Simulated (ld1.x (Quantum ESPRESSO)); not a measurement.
**Al (Z = 13): ultrasoft pseudisation with LDA (PZ), scalar-relativistic reference atom.**

The input file (ld1.x (Quantum ESPRESSO) 7.5):

```
&input
   title='Al', zed=13., rel=1, dft='PZ', iswitch=3,
   config='[Ne] 3s2 3p1',
   nld=2, rlderiv=2.60, eminld=-3.0, emaxld=5.0, deld=0.02
 /
 &inputp
   pseudotype=3, tm=.true., lloc=-1, rcloc=1.60,
   nlcc=.true., rcore=1.20,
   which_augfun='PSQ', rmatch_augfun=1.95,
   file_pseudopw='Al.UPF', file_wfcaegen='ae.wfc', file_wfcncgen='nc.wfc', file_beta='beta', file_chi='chi', file_wfcusgen='us.wfc'
 /
4
3S  1  0   2.00   0.00  2.20  2.40  0.0
3S  1  0   0.00  -0.05  2.20  2.40  0.0
3P  2  1   1.00   0.00  1.75  1.95  0.0
3P  2  1   0.00   2.90  1.75  1.95  0.0
 &test
   configts(1)='3s2 3p1'
 /
```

Command:

```bash
ld1.x < Al.in > Al.out
```

Output (shortened: banner, matrices, multipoles, cross overlaps and the repeated all-electron block are left out):

```
[... start of the log left out ...]
     Exc  =     -34.948269 Ry,     -17.474134 Ha,    -475.495419 eV

     normalization and overlap integrals

     s(1S/1S) =  1.000000  <r> =   0.1206  <r2> =    0.0196  r(max) =   0.0789
     s(2S/2S) =  1.000000  <r> =   0.6291  <r2> =    0.4751  r(max) =   0.4954
     s(2P/2P) =  1.000000  <r> =   0.6047  <r2> =    0.4656  r(max) =   0.4264
     s(3S/3S) =  1.000000  <r> =   2.5337  <r2> =    7.5170  r(max) =   2.0597
     s(3P/3P) =  1.000000  <r> =   3.4387  <r2> =   14.2581  r(max) =   2.6447

     ------------------------ End of All-electron run ------------------------

     --------------------- Generating US pseudopotential ---------------------

      Generating local potential from pseudized AE potential:
      Matching radius rcloc =   1.6000

      Local pseudo, rcloc= 1.584 Estimated cut-off energy=     9.50 Ry

      Computing core charge for nlcc:

       r > 1.20 : true rho core
       r < 1.20 : rho core = a sin(br)/r    a=   2.92  b=   2.23

      Integrated core pseudo-charge :   2.05
      Wfc-us  3S rcutus= 2.423  Estimated cut-off energy=     7.91 Ry
      Wfc-us  3S rcutus= 2.423  Estimated cut-off energy=     9.16 Ry
      Wfc-us  3P rcutus= 1.935  Estimated cut-off energy=    19.11 Ry
      Wfc-us  3P rcutus= 1.935  Estimated cut-off energy=    26.14 Ry

 %%%%%%%%%%%%%%%%%%%%%%%%%%%%%%%%%%%%%%%%%%%%%%%%%%%%%%%%%%%%%%%%%%%%%%%%%%%%%%
     Error in routine find_q (1):
     problem finding q
 %%%%%%%%%%%%%%%%%%%%%%%%%%%%%%%%%%%%%%%%%%%%%%%%%%%%%%%%%%%%%%%%%%%%%%%%%%%%%%

     stopping ...
```

The run stopped because no Bessel wave vectors were found that match the logarithmic derivative at the chosen radius.

The run took about 0.09 s on one core of a shared server CPU.
